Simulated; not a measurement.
Results of a calculation; reference values are marked as such.
Isoelectronic series with 27 electrons, all held in the configuration [Ar] 3d7 4s2, which need not be the ground one along the series. Code: a radial shooting solver on a logarithmic mesh with Libxc functionals. Model: scalar-relativistic Kohn-Sham, LDA (Slater exchange, Perdew-Wang correlation), spin-polarised, spherical densities, finite nucleus; open shells are filled with parallel spins first (spin-orbit coupling, left out, can overturn this in heavy ions); Fermi nuclear charge, rms radius of each element as measured or else 0.836 A^(1/3) + 0.57 fm. Total energies (hartree) and mean radii <r> (bohr):

| ion | E (hartree) | 4s down | 4s up | 3d down |
|---|---|---|---|---|
| Co | -1390.84805 | 2.936 | 2.820 | 1.113 |
| Zn3+ | -1789.31634 | 1.885 | 1.859 | 0.7582 |
| As6+ | -2242.94302 | 1.457 | 1.444 | 0.6018 |
| Kr9+ | -2752.00476 | 1.202 | 1.194 | 0.5046 |
| Mo15+ | -3938.71007 | 0.8990 | 0.8954 | 0.3852 |
| Rh18+ | -4617.81511 | 0.7999 | 0.7971 | 0.3452 |
| Cd21+ | -5355.24035 | 0.7206 | 0.7184 | 0.3129 |
| Sb24+ | -6151.98698 | 0.6555 | 0.6537 | 0.2862 |
| Xe27+ | -7009.15965 | 0.6009 | 0.5995 | 0.2638 |
| La30+ | -7927.9933 | 0.5545 | 0.5533 | 0.2447 |
| Nd33+ | -8909.8459 | 0.5144 | 0.5134 | 0.2281 |
| Eu36+ | -9956.1799 | 0.4794 | 0.4785 | 0.2136 |
| Dy39+ | -11068.6949 | 0.4486 | 0.4478 | 0.2009 |
| Tm42+ | -12249.2514 | 0.4211 | 0.4204 | 0.1896 |
| Hf45+ | -13499.7751 | 0.3965 | 0.3959 | 0.1794 |
| Re48+ | -14822.6282 | 0.3743 | 0.3737 | 0.1703 |
| Pt51+ | -16220.2199 | 0.3541 | 0.3536 | 0.1620 |
| Tl54+ | -17695.3578 | 0.3356 | 0.3352 | 0.1544 |
| Po57+ | -19251.0550 | 0.3187 | 0.3183 | 0.1476 |

Time and hardware: 19 timed runs behind this needed 0.13 to 2.6 s of wall time each (median 0.14 s), on one thread of Arm Neoverse V2. The hosts were shared with other jobs, which can slow a run.
